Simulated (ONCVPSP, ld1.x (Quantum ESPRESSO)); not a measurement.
**Hardness and transferability of assorted potentials**

Generated with ld1.x 7.5 (TM, RRKJ, ultrasoft, PAW), atompaw 4.2 or ONCVPSP 4.0.1. The cutoff is in Ry: for ld1.x and atompaw files where the sum of valence levels is converged to 10 mRy in a Bessel basis, for ONCV files where the hardest occupied wave has 1 mHa per electron of residual kinetic energy. The error is the largest all-electron minus pseudo excitation energy over each file’s own test configurations (ionisations up to +4, promotions, holes and added fractions of an electron), all of which were solved. The labels leave out finer settings (local radius, basis sizes, second energies), which also bear on the numbers. Spin-polarised tests are not counted. The rows are a selection from randomly drawn settings: files with unsolved tests, undetermined cutoffs or missed reference levels are left out.

A true bound ghost makes a file unfit for plane-wave use even where its test errors are small: the radial tests pick states by their node count and pass the ghost by.

| element | potential | cutoff (Ry) | largest error (meV) | bound ghosts |
| --- | --- | --- | --- | --- |
| Ca | ONCV, LDA (Perdew-Zunger), fully relativistic, rc 1.80/1.30/1.75 (spd), local smoothed, core correction yes, reference 3s2 3p6 4s1, qcut 8.8/6.6/6.5, projectors 2/3/2 | 46 | -13 | none |
| Br | ONCV, PBEsol, scalar-relativistic, rc 1.45/1.40 (sp), local smoothed, core correction yes, reference 4s2 4p5, qcut 3.7/6.6, projectors 2/1 | 133 | -138 | none |
| Ir | ONCV, PBEsol, scalar-relativistic, rc 1.50/1.30/1.85 (spd), local smoothed, core correction yes, reference 5s2 5p6 5d7 6s1.5, qcut 7.6/5/7, projectors 2/1/2 | 212 | -11 | none |
| Po | ONCV, LDA (Perdew-Zunger), scalar-relativistic, rc 1.50/1.20/1.20 (spd), local smoothed, core correction no, reference 5s2 5p6 5d10 6s2 6p4, qcut 9.8/12.7/7.5, projectors 3/2/2 | 121 | -22 | none |

Q: Fill in the row for Md: TM, PBE, scalar-relativistic, rc 3.25/2.45/3.65/0.85 (spdf), local smoothed, core correction yes, reference 5f12.5 6p6 6d0.5 7s2 7p0.

A: cutoff 300 Ry, largest error -175 meV, bound ghosts: s.

Q: Fill in the row for Ni: ONCV, PW91, fully relativistic, rc 1.10/1.15/1.55 (spd), local smoothed, core correction yes, reference 3s2 3p6 3d8 4s1.5, qcut 9/11.2/8.6, projectors 2/3/3.

A: cutoff 86 Ry, largest error -460 meV, bound ghosts: none.

Q: Fill in the row for Mn: ONCV, PBE, scalar-relativistic, rc 2.55/2.35/1.25 (spd), local smoothed, core correction yes, reference 3d5 4s2, qcut 2.8/4.2/12.2, projectors 2/2/2.

A: cutoff 112 Ry, largest error +57 meV, bound ghosts: none.

Run times: 7 timed runs behind this took 2.3 to 6.5 s of wall time each (median 4.3 s), on one thread (processor not recorded).
